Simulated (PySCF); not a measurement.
Isomers of C5H10NPS, mass 147.027 u with the commonest isotopes. The calculation used PBE0/pcSseg-1 in PySCF (dipole) on a GFN2-xTB geometry, gas phase. One conformer each, none proved a minimum here; rigid rotors.

Question: Order these by out-of-plane moment Σ m c² = (Ia + Ib − Ic)/2, smallest first.
A. `[CH3:1][CH:2]([CH3:3])[P@@H:4](=[S:5])[CH2:6][C:7]#[N:8]` with C1–C2–P4–S5 62°, C2–P4–C6–C7 46°
B. `[CH3:1][P:2]([CH3:3])(=[S:4])[CH2:5][CH2:6][C:7]#[N:8]` with C1–P2–C5–C6 78°, P2–C5–C6–C7 -80°
C. `[CH3:1][S:2][CH2:3][P:4]([CH3:5])[CH2:6][C:7]#[N:8]` with C1–S2–C3–P4 -164°, S2–C3–P4–C5 -164°, C3–P4–C6–C7 -164°

Answer: C (26.00 u·Å²), A (61.55 u·Å²), B (100.32 u·Å²).

Question: Order these by radius of gyration √(Σ m r²/M), smallest first.
A. `[CH3:1][P:2]([CH3:3])(=[S:4])[CH2:5][CH2:6][C:7]#[N:8]` with C1–P2–C5–C6 78°, P2–C5–C6–C7 -80°
B. `[CH3:1][CH:2]([CH3:3])[P@@H:4](=[S:5])[CH2:6][C:7]#[N:8]` with C1–C2–P4–S5 62°, C2–P4–C6–C7 46°
C. `[CH3:1][S:2][CH2:3][P:4]([CH3:5])[CH2:6][C:7]#[N:8]` with C1–S2–C3–P4 -164°, S2–C3–P4–C5 -164°, C3–P4–C6–C7 -164°

Answer: A (2.126 Å), B (2.157 Å), C (2.444 Å).

Question: Order these by rotational constant A, smallest first.
A. `[CH3:1][P:2]([CH3:3])(=[S:4])[CH2:5][CH2:6][C:7]#[N:8]` with C1–P2–C5–C6 78°, P2–C5–C6–C7 -80°
B. `[CH3:1][CH:2]([CH3:3])[P@@H:4](=[S:5])[CH2:6][C:7]#[N:8]` with C1–C2–P4–S5 62°, C2–P4–C6–C7 46°
C. `[CH3:1][S:2][CH2:3][P:4]([CH3:5])[CH2:6][C:7]#[N:8]` with C1–S2–C3–P4 -164°, S2–C3–P4–C5 -164°, C3–P4–C6–C7 -164°

Answer: B (1766 MHz), A (2049 MHz), C (3015 MHz).

```
             SMILES  point group  Ia (u·Å²)  Ib (u·Å²)  Ic (u·Å²)      κ  μa (D)  μb (D)  μc (D)
        CSCP(C)CC#N           C1     167.64     736.23     851.87  -0.92    4.73    2.26    2.11
     CP(C)(=S)CCC#N           C1     246.64     518.50     564.49  -0.86    1.23    3.23    3.25
CC(C)[P@@H](=S)CC#N           C1     286.20     459.13     622.24  -0.39    0.05    0.98    0.24
```

Timing: 3 timed runs behind this (PBE0/pcSseg-1 NMR shielding; inputs of 18 atoms) took 35 s to 2.1 min of wall time each, on one thread of Arm Neoverse N1 or Arm Neoverse V1 (where recorded). Some hosts were shared with other jobs.
